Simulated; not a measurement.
Series: cubic cages (RGeO1.5)8. Isolated molecules, 0 K electronic values unless said otherwise. Each species was relaxed from one start; no search for lower structures was made at this level. Multiplicities of some members were assumed.

All values below come from PBE-D3(BJ)/def2-SVP. All candidates: neutral, multiplicity 1.

| Quantity | Result |
|---|---|
| LUMO | -1.56 eV |
| vertical ionisation energy (Delta-SCF) | 8.01 eV |
| HOMO–LUMO gap | 4.97 eV |

Task: Identify which member has these values.
A. (CH2=CHGeO1.5)8 cube
B. (CH3GeO1.5)8 cube
C. (CF3GeO1.5)8 cube
D. (HGeO1.5)8 cube

Result: A, (CH2=CHGeO1.5)8 cube. The others give (CF3GeO1.5)8 cube: -2.94 eV, 9.64 eV, 5.08 eV; (HGeO1.5)8 cube: -1.76 eV, 8.88 eV, 5.18 eV; (CH3GeO1.5)8 cube: -1.08 eV, 8.13 eV, 5.28 eV
